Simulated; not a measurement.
CH$_{5}$BClFGe, relaxed with RKS PBE-D4/def2-SVP from a rough embedded geometry. The force threshold is 0.03 eV/Å; the program also tests the step.

The species carries charge 0 and has multiplicity 1. The bonds changed during the relaxation, so this is another structure than the one it started from.

Start:

```xyz
10

B    -1.781   -0.146    0.123
Ge    0.092   -0.695    0.009
C     1.184    0.902   -0.210
F     0.349   -1.810   -1.355
Cl    0.690   -1.727    1.825
H    -2.186    0.576    1.037
H    -2.609   -0.549   -0.629
H     1.105    1.521    0.676
H     0.890    1.374   -1.163
H     2.265    0.554   -0.313
```

```csv
step,energy (eV),largest force (eV/Å),largest move (Å)
1,-73520.3564,1.990,0.000
2,-73520.5135,0.970,0.195
3,-73520.5828,0.407,0.062
4,-73520.5841,0.363,0.052
5,-73520.6007,0.066,0.056
6,-73520.6106,0.185,0.136
7,-73520.6262,0.234,0.195
8,-73520.6389,0.504,0.195
9,-73520.6596,0.429,0.113
10,-73520.6976,0.251,0.198
11,-73520.7492,0.433,0.195
12,-73520.8418,0.359,0.195
13,-73520.9148,0.477,0.195
14,-73520.9381,0.321,0.041
15,-73520.9639,0.245,0.128
16,-73520.9699,0.087,0.057
17,-73520.9709,0.044,0.015
18,-73520.9714,0.013,0.012
```

End:

```xyz
10

B    -1.833   -0.515    0.513
Ge   -0.112   -0.214   -0.558
C     1.452    0.931   -0.293
F     0.482   -1.469   -1.647
Cl   -0.402   -1.297    1.658
H    -2.264    0.504    1.012
H    -2.556   -1.380    0.070
H     1.312    1.542    0.619
H     1.564    1.598   -1.172
H     2.358    0.302   -0.202
```

It took 23 s on 4 threads of an Arm Neoverse V2 on a shared host, with 0.18 GiB of host memory at the peak.
